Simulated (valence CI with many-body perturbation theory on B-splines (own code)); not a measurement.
## Cf⁸⁴⁺: calculated level list

Computed by relativistic CI+MBPT: four valence electrons over a frozen Dirac-Fock core [Ne], a basis of 11 s, 11 p, 10 d, 8 f, 5 g, 2 h functions for each j, with the one-electron correlation potential Σ1 (screened to all orders), the two-electron term Σ2, the three-electron term Σ3, Breit, model QED; selected single and double excitations, second order for the rest, scaled by the run's own slope (own B-spline code, finite nucleus).

The last digits are not significant, and no measured levels were compared; by estimate large intervals hold to a few tenths of a per cent, small ones and those within an open d or f shell to about a per cent. Among the levels kept, up to 600 cm⁻¹ of a level comes from second order outside the variational space, and about a tenth of that is noise between levels of different J, which matters for small intervals.

Levels 91 to 135 of 165, with energies above the lowest level, (3s^2 3p1/2^2) J=0. "Leading %" is the weight of the configuration and term that name the level; weights of strongly mixed levels are sums over their largest components and can fall short. In the jj column 3d3/2^4 stands for four electrons in 3d with j = 3/2. Lifetimes count E1, E2, E3, M1 and M2 decay at the calculated energies, and are blank where another channel may lead or the interval is too uncertain; long ones can be off by a factor of two.

| No. | Configuration | Term | J | E (eV) | Leading % | Lifetime | Second component | Leading jj |
| --- | --- | --- | --- | --- | --- | --- | --- | --- |
| 91 | 3p2 3d2 | 3P | 0 | 4120.1 | 59 | 2.56 ps | 24 % 3p2 3d2 5D | 3p1/2^2 3d3/2^2 (99 %) |
| 92 | 3s 3p 3d2 | 3D° | 1 | 4120.7 | 51 | 323 fs | 12 % 3s 3p 3d2 3P° | 3s 3p1/2 3d3/2 3d5/2 (98 %) |
| 93 | 3s 3p 3d2 | 3P° | 0 | 4125.3 | 49 | 361 fs | 26 % 3s 3p 3d2 5D° | 3s 3p1/2 3d3/2 3d5/2 (98 %) |
| 94 | 3s 3p 3d2 | 5D° | 3 | 4140.6 | 20 | 24.3 fs | 9 % 3s 3p 3d2 5F° | 3s 3p1/2 3d3/2 3d5/2 (82 %) |
| 95 | 3s 3p 3d2 | 3P° | 2 | 4141.5 | 22 | 29.3 fs | 17 % 3s 3p 3d2 5D° | 3s 3p1/2 3d3/2 3d5/2 (99 %) |
| 96 | 3s2 3d2 | 3F | 4 | 4149.6 | 75 | 369 fs | 23 % 3s2 3d2 1G | 3s^2 3d5/2^2 (98 %) |
| 97 | 3s 3p 3d2 | 3F° | 4 | 4150.1 | 43 | 19.7 fs | 15 % 3s 3p 3d2 5D° | 3s 3p1/2 3d3/2 3d5/2 (85 %) |
| 98 | 3s2 3d2 | 1D | 2 | 4164.6 | 47 | 332 fs | 45 % 3s2 3d2 3P | 3s^2 3d5/2^2 (98 %) |
| 99 | 3s 3p 3d2 | 3D° | 2 | 4165.7 | 21 | 18.0 fs | 13 % 3s 3p 3d2 3F° | 3s 3p1/2 3d3/2 3d5/2 (85 %) |
| 100 | 3s 3p 3d2 | 3G° | 3 | 4166.5 | 25 | 21.0 fs | 17 % 3s 3p 3d2 1F° | 3s 3p1/2 3d3/2 3d5/2 (86 %) |
| 101 | 3s 3p 3d2 | 1P° | 1 | 4182.7 | 13 | 16.1 fs | 11 % 3s 3p 3d2 3D° | 3s 3p1/2 3d3/2 3d5/2 (74 %) |
| 102 | 3s2 3d2 | 1S | 0 | 4202.6 | 63 | 291 fs | 35 % 3s2 3d2 3P | 3s^2 3d5/2^2 (98 %) |
| 103 | 3s 3p 3d2 | 5D° | 4 | 4383.6 | 35 | 355 fs | 19 % 3s 3p 3d2 5F° | 3s 3p1/2 3d5/2^2 (99 %) |
| 104 | 3p2 3d2 | 3F | 3 | 4394.9 | 34 | 725 fs | 20 % 3p2 3d2 5G | 3p1/2^2 3d3/2 3d5/2 (99 %) |
| 105 | 3s 3p 3d2 | 3D° | 2 | 4404.7 | 25 | 348 fs | 18 % 3s 3p 3d2 3P° | 3s 3p1/2 3d5/2^2 (100 %) |
| 106 | 3s 3p 3d2 | 3G° | 5 | 4407.6 | 40 | 444 fs | 21 % 3s 3p 3d2 5G° | 3s 3p1/2 3d5/2^2 (99 %) |
| 107 | 3p2 3d2 | 3P | 2 | 4411.0 | 23 | 684 fs | 9 % 3p2 3d2 5P | 3p1/2^2 3d3/2 3d5/2 (99 %) |
| 108 | 3p2 3d2 | 1G | 4 | 4416.0 | 27 | 674 fs | 21 % 3p2 3d2 3H | 3p1/2^2 3d3/2 3d5/2 (99 %) |
| 109 | 3p2 3d2 | 3P | 1 | 4419.9 | 38 | 649 fs | 30 % 3p2 3d2 5D | 3p1/2^2 3d3/2 3d5/2 (99 %) |
| 110 | 3s 3p 3d2 | 3D° | 3 | 4427.6 | 30 | 374 fs | 22 % 3s 3p 3d2 3F° | 3s 3p1/2 3d5/2^2 (100 %) |
| 111 | 3s 3p 3d2 | 3G° | 4 | 4431.1 | 29 | 374 fs | 18 % 3s 3p 3d2 1G° | 3s 3p1/2 3d5/2^2 (99 %) |
| 112 | 3s 3p 3d2 | 3D° | 3 | 4434.2 | 36 | 248 fs | 16 % 3s 3p 3d2 3F° | 3s 3p1/2 3d5/2^2 (97 %) |
| 113 | 3s 3p 3d2 | 3F° | 2 | 4441.3 | 26 | 281 fs | 24 % 3s 3p 3d2 1D° | 3s 3p1/2 3d5/2^2 (98 %) |
| 114 | 3s 3p 3d2 | 3P° | 1 | 4442.8 | 30 | 268 fs | 22 % 3s 3p 3d2 3D° | 3s 3p1/2 3d5/2^2 (98 %) |
| 115 | 3s 3p 3d2 | 3P° | 0 | 4446.2 | 75 | 316 fs | 19 % 3s 3p 3d2 5D° | 3s 3p1/2 3d5/2^2 (99 %) |
| 116 | 3s 3p 3d2 | 3P° | 1 | 4471.9 | 48 | 266 fs | 19 % 3s 3p 3d2 1P° | 3s 3p1/2 3d5/2^2 (98 %) |
| 117 | 3s 3p3 | 3P° | 2 | 4610.8 | 50 | 32.6 fs | 20 % 3s 3p3 5S° | 3s 3p3/2^3 (99 %) |
| 118 | 3s 3p3 | 1P° | 1 | 4662.1 | 35 | 13.7 fs | 26 % 3s 3p3 3D° | 3s 3p3/2^3 (99 %) |
| 119 | 3p2 3d2 | 3F | 4 | 4719.9 | 34 | 419 fs | 13 % 3p2 3d2 5D | 3p1/2^2 3d5/2^2 (99 %) |
| 120 | 3p2 3d2 | 3P | 2 | 4735.1 | 23 | 370 fs | 16 % 3p2 3d2 3F | 3p1/2^2 3d5/2^2 (99 %) |
| 121 | 3p2 3d2 | 3P | 0 | 4772.7 | 62 | 314 fs | 20 % 3p2 3d2 1S | 3p1/2^2 3d5/2^2 (99 %) |
| 122 | 3p4 | 1D | 2 | 4891.3 | 22 | 31.7 fs | 15 % 3s 3p2 3d 5P | 3s 3p3/2^2 3d3/2 (67 %) |
| 123 | 3p4 | 3P | 1 | 4903.8 | 38 | 29.7 fs | 27 % 3s 3p2 3d 5P | 3s 3p3/2^2 3d3/2 (61 %) |
| 124 | 3s 3p2 3d | 3F | 3 | 4916.6 | 25 | 30.0 fs | 24 % 3s 3p2 3d 5D | 3s 3p3/2^2 3d3/2 (99 %) |
| 125 | 3p4 | 3P | 1 | 4919.6 | 42 | 14.0 fs | 15 % 3s 3p2 3d 5P | 3s 3p3/2^2 3d3/2 (57 %) |
| 126 | 3s 3p2 3d | 3F | 4 | 4923.9 | 43 | 30.4 fs | 22 % 3s 3p2 3d 5F | 3s 3p3/2^2 3d3/2 (99 %) |
| 127 | 3p4 | 1D | 2 | 4926.7 | 25 | 18.6 fs | 16 % 3s 3p2 3d 5D | 3s 3p3/2^2 3d3/2 (60 %) |
| 128 | 3s 3p2 3d | 3D | 1 | 4963.5 | 60 | 17.5 fs | 14 % 3s 3p2 3d 5F | 3s 3p3/2^2 3d3/2 (95 %) |
| 129 | 3s 3p2 3d | 3D | 2 | 4981.9 | 48 | 16.8 fs | 25 % 3s 3p2 3d 1D | 3s 3p3/2^2 3d3/2 (97 %) |
| 130 | 3s 3p2 3d | 3F | 3 | 4982.3 | 32 | 12.1 fs | 30 % 3s 3p2 3d 1F | 3s 3p3/2^2 3d3/2 (99 %) |
| 131 | 3s 3p2 3d | 3P | 0 | 4984.1 | 80 | 11.6 fs | 10 % 3s 3p2 3d 5D | 3s 3p3/2^2 3d3/2 (98 %) |
| 132 | 3s 3p2 3d | 3D | 1 | 4998.5 | 37 | 9.85 fs | 18 % 3s 3p2 3d 3P | 3s 3p3/2^2 3d3/2 (84 %) |
| 133 | 3s 3p2 3d | 3F | 2 | 5006.0 | 25 | 8.51 fs | 19 % 3s 3p2 3d 3D | 3s 3p3/2^2 3d3/2 (74 %) |
| 134 | 3s 3p2 3d | 5F | 5 | 5177.2 | 64 | 109 fs | 36 % 3s 3p2 3d 3G | 3s 3p3/2^2 3d5/2 (100 %) |
| 135 | 3s 3p2 3d | 3F | 4 | 5182.3 | 50 | 88.6 fs | 36 % 3s 3p2 3d 5D | 3s 3p3/2^2 3d5/2 (100 %) |

The run behind this took 3.2 min of wall time on one thread of Intel Xeon Platinum 8175M (Skylake/Cascade Lake). The host was shared with other jobs.
